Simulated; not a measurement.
Mulliken charges of C3HF5, SMILES `FC1C(F)(F)C1(F)F` from B3LYP/def2-TZVPP (PBE0-D4/def2-TZVP geometry).

```tsv
atom	x (Å)	y (Å)	z (Å)	charge (e)
F1	-0.031	-0.581	1.887	-0.188
C2	-0.513	-0.205	0.694	0.062
C3	0.249	0.811	-0.130	0.346
F4	-0.440	1.733	-0.796	-0.172
F5	1.388	1.293	0.346	-0.164
C6	0.215	-0.620	-0.567	0.346
F7	1.324	-1.336	-0.458	-0.164
F8	-0.506	-0.981	-1.626	-0.172
H9	-1.598	-0.160	0.632	0.104
```

**Question.** By hand: the dipole of these point charges (1 e Å = 4.8032 D).

**Answer.** Σ q r = (-0.314, 0.024, -0.052) e Å, of length 0.319 e Å = 1.53 D.

**Question.** How does the dipole of the full density compare? (An estimate is asked.)

**Answer.** The calculation gave: (-0.298, -0.001, 0.026) e Å, 1.44 D; the point charges give 1.06 times that, at 15° from its direction.

Point charges leave out the atoms' own dipoles, such as those of lone pairs, and Mulliken's split depends on the basis, so the close match here is no proof of good charges.

B3LYP here is the variant with VWN-RPA as its local correlation; programs differ in this.

Wall times of runs on this molecule (9 atoms): PBE0-D4/def2-TZVPP single point, 3.4 s; PBE0-D4/def2-TZVP relaxation, 28 s; PBE0-D4/def2-TZVP vibrational analysis, 3.2 min. They ran on 4 threads of Arm Neoverse V1. The hosts were shared, and the program was a development build.
